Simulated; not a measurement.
Correlation energies from several functionals, in hartree. Species: Cu [Ar] 3d10 4s1; Ag+ [Kr] 4d10; N4+ [He] 2s1; Rb [Kr] 5s1; Ar3+ [Ne] 3s2 3p3. Calculated with a radial shooting solver on a logarithmic mesh with Libxc functionals: non-relativistic Kohn-Sham, LDA (Slater exchange, Perdew-Wang correlation), spin-polarised, spherical densities, point nucleus. Every spin shell is full or empty, so the densities are truly spherical. Functionals are evaluated on that one density, not self-consistently.

PW92: Cu -2.5436; Ag+ -4.4104; N4+ -0.21435; Rb -3.3448; Ar3+ -1.2297
VWN5: Cu -2.5558; Ag+ -4.4299; N4+ -0.21538; Rb -3.3599; Ar3+ -1.2361
PZ: Cu -2.5387; Ag+ -4.4081; N4+ -0.21354; Rb -3.3428; Ar3+ -1.2231
PBEsol: Cu -1.5387; Ag+ -2.7784; N4+ -0.073729; Rb -2.0546; Ar3+ -0.66341
LYP: Cu -1.3697; Ag+ -2.3445; N4+ -0.074459; Rb -1.7835; Ar3+ -0.62064
P86: Cu -1.5239; Ag+ -2.7766; N4+ -0.065564; Rb -2.0484; Ar3+ -0.64493
PW91: Cu -1.4557; Ag+ -2.6521; N4+ -0.069453; Rb -1.9498; Ar3+ -0.62542
AM05: Cu -2.3403; Ag+ -4.1054; N4+ -0.18761; Rb -3.0920; Ar3+ -1.1154
revTPSS: Cu -1.3660; Ag+ -2.4861; N4+ -0.057635; Rb -1.8268; Ar3+ -0.58322
SCAN: Cu -1.3652; Ag+ -2.4504; N4+ -0.055980; Rb -1.7996; Ar3+ -0.56442
r2SCAN: Cu -1.3727; Ag+ -2.4636; N4+ -0.056080; Rb -1.8146; Ar3+ -0.57002

Time and hardware: 5 timed runs behind this took 0.11 to 0.31 s of wall time each (median 0.28 s), on one thread (processor not recorded).
